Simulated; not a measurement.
Reactions of ethanol (`CCO`).

Isolated molecules relaxed with PBE0-D4/def2-TZVP; ΔE leaves out vibrations. CCSD(T)/CBS is the MP2 limit (def2-TZVPP, def2-QZVPP) plus CCSD(T) − MP2 in def2-TZVPP, frozen cores. This one scheme is used for every species, atoms too. Open shells (•) are unrestricted, without spin–orbit coupling. Spin–orbit coupling would lower the free atoms: a little for Cl. def2 core potentials past Kr. Bonds to Ge, In, Zn are less sure, by a few kJ/mol each and by 10 to 20 or more in all where they break to atoms, as the def2 sets lack core-valence functions. Scalar relativity is left out up to krypton. One conformer a species, not always the lowest.

Question: Order these by ΔE at CCSD(T)/CBS, lowest first. (Best estimate.)
A. ethanol + `[OH][In]([F])[F]` → `CC[O][In]([F])[F]` + H₂O
B. ethanol + `BSC` → `CCBSC` + H₂O
C. ethanol + Cl• → `CC[O]`• + HCl
D. ethanol + `[CH3][ZnH]` → `[CH3][Zn][CH2]O` + CH₄
E. ethanol + `CNB[SiH3]` → `CN(C)B[SiH3]` + CH₃OH
F. ethanol + `[CH3][Ge]([OH])([OH])[OH]` → `C[O][Ge]([CH3])([OH])[OH]` + CH₃OH

Answer: B (-0.86 eV), A (-0.06 eV), D (+0.03 eV), C (+0.29 eV), E (+0.38 eV), F (+0.73 eV).

Largest T1 diagnostic: 0.018, for `CC[O]`•.

Wall times of runs on species here: PBE0-D4/def2-TZVP vibrational analysis (12 runs), 0.8 s to 3.6 min each. They ran on 2 to 4 threads of various AMD EPYC and Arm Neoverse processors (where recorded). Some shared hosts; development build.
